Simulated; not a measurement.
## Molecular dynamics of C₃H₇FOSSi

input.yaml

```yaml
crystal:
  periodic: [false, false, false]
  atoms:
    - { symbol: F, position_ang: [-0.733633, -1.608388, 1.395957] }
    - { symbol: C, position_ang: [-0.035612, -1.001789, 0.341111] }
    - { symbol: Si, position_ang: [1.859432, -1.464913, 0.746229] }
    - { symbol: C, position_ang: [-0.33194, 0.578072, 0.275649] }
    - { symbol: O, position_ang: [-1.806948, 0.85547, 0.03318] }
    - { symbol: C, position_ang: [-1.641742, 1.864891, -1.02068] }
    - { symbol: S, position_ang: [0.243196, 1.594093, -1.134599] }
    - { symbol: H, position_ang: [-0.428929, -1.497625, -0.608524] }
    - { symbol: H, position_ang: [2.141365, -1.396431, 2.163549] }
    - { symbol: H, position_ang: [2.827494, -0.493435, 0.167864] }
    - { symbol: H, position_ang: [2.105811, -2.750548, 0.134839] }
    - { symbol: H, position_ang: [0.006688, 1.145214, 1.249136] }
    - { symbol: H, position_ang: [-1.998728, 2.917022, -0.668128] }
    - { symbol: H, position_ang: [-2.225983, 1.551243, -1.917848] }
basis:
  gaussian: { orbitals: STO-3G }
hamiltonian:
  xc: pbe
  dispersion: d4
md:
  timestep: 0.5
  n_steps: 94
  ensemble: nvt_nose_hoover
  temperature: 700.0
  initial_velocities: maxwell_boltzmann
  seed: 670076
  nose_hoover: { tau: 3.0, chain_length: 1 }
scf:
  lower_state_search: "off"
```

Launched with:

```bash
$ dft run input.yaml --threads 1 --pin off --max-ram 2048MiB --backend cpu --events-out ev --progress --plain --runs-dir out
```

It goes on from the last frame of an earlier run, with new velocities.

Output, in part (step lines, the closing report, with atoms numbered from 0):

```
md step     0: t =     0.00 fs  T =   700.0 K  F+E_penalty+E_count = -26365.10749985 eV  E_kin = 1.085784 eV  conserved = -26364.02171586 eV  (15 SCF iters)
[... lines left out ...]
Total energy: -26364.63203649 eV, -968.8823567517 hartree
Atom 0 at    -0.878120    -1.588823     1.335137 Å, force     0.099666     0.658958     0.069820 eV/Å
Atom 1 at    -0.054477    -0.910992     0.387586 Å, force     1.894372    -2.444106     0.180359 eV/Å
Atom 2 at     1.859148    -1.369794     0.656100 Å, force    -1.257967    -1.230706     0.745348 eV/Å
Atom 3 at    -0.242748     0.660620     0.410968 Å, force    -2.277095    -1.852607    -1.363907 eV/Å
Atom 4 at    -1.734278     0.919849     0.220945 Å, force    -0.497600     1.225414    -1.153637 eV/Å
Atom 5 at    -1.590242     1.705130    -1.133174 Å, force    -0.212938    -2.519951     0.127951 eV/Å
Atom 6 at     0.239131     1.477500    -1.124210 Å, force     0.971139     1.304826    -0.618370 eV/Å
Atom 7 at    -0.162782    -1.487549    -0.568651 Å, force    -1.155168     1.180879    -0.767731 eV/Å
Atom 8 at     1.877032    -2.576477     1.540267 Å, force     0.200490     0.884337    -0.376842 eV/Å
Atom 9 at     2.255549    -0.176663     1.252202 Å, force     1.210868     1.185299     1.166658 eV/Å
Atom 10 at     2.751470    -1.617008    -0.455387 Å, force    -0.220043    -0.042593    -0.472061 eV/Å
Atom 11 at     0.049492     1.005972     1.401094 Å, force     0.723633     0.767266     0.950486 eV/Å
Atom 12 at    -2.062460     2.726762    -1.076911 Å, force     0.366722    -0.177103    -0.021932 eV/Å
Atom 13 at    -2.025193     1.106047    -2.050625 Å, force     0.153922     1.060088     1.533857 eV/Å
Dipole moment:     0.180109     0.091403    -0.220994 e Å
```

The steps, from the saved trajectory:

```csv
time (fs),T (K),potential energy less start (eV),conserved less start (meV/atom)
0.0,700,0.000,0.00
1.5,597,0.171,0.17
3.0,535,0.337,0.24
4.5,626,0.363,0.20
6.0,797,0.357,0.13
7.5,852,0.499,0.21
9.0,765,0.732,0.35
10.5,725,0.825,0.40
12.0,777,0.742,0.23
13.5,733,0.755,0.25
15.0,620,0.861,0.31
16.5,583,0.907,0.41
18.0,754,0.699,0.36
19.5,970,0.373,0.06
21.0,818,0.394,0.17
22.5,577,0.524,0.37
24.0,567,0.397,0.21
25.5,627,0.238,0.05
27.0,591,0.285,0.18
28.5,599,0.332,0.26
30.0,737,0.248,0.18
31.5,859,0.186,0.16
33.0,819,0.247,0.17
34.5,671,0.387,0.25
36.0,590,0.452,0.21
37.5,579,0.478,0.16
39.0,597,0.538,0.21
40.5,650,0.619,0.22
42.0,713,0.738,0.36
43.5,853,0.748,0.42
45.0,1019,0.598,0.33
46.5,958,0.477,0.22
```

All steps were run. The conserved energy stayed within 0.44 meV per atom of its start (net change 0.23 meV per atom), so the integration is sound. A run of 0.047 ps of so small a system gives no equilibrium averages. Limits of this set-up: minimal basis.

The same pairs are bonded in the first frame and the last. Pairs count as bonded within 1.25 times the sum of covalent radii (0.12 Å more for H–H).

Last frame:

```xyz
14
Properties=species:S:1:pos:R:3
F -0.878 -1.589 1.335
C -0.054 -0.911 0.388
Si 1.859 -1.370 0.656
C -0.243 0.661 0.411
O -1.734 0.920 0.221
C -1.590 1.705 -1.133
S 0.239 1.478 -1.124
H -0.163 -1.488 -0.569
H 1.877 -2.576 1.540
H 2.256 -0.177 1.252
H 2.752 -1.617 -0.455
H 0.050 1.006 1.401
H -2.062 2.727 -1.077
H -2.025 1.106 -2.051
```

The run took 4.7 min on 1 thread of Arm Neoverse V1 (shared host), peak memory 0.078 GiB.
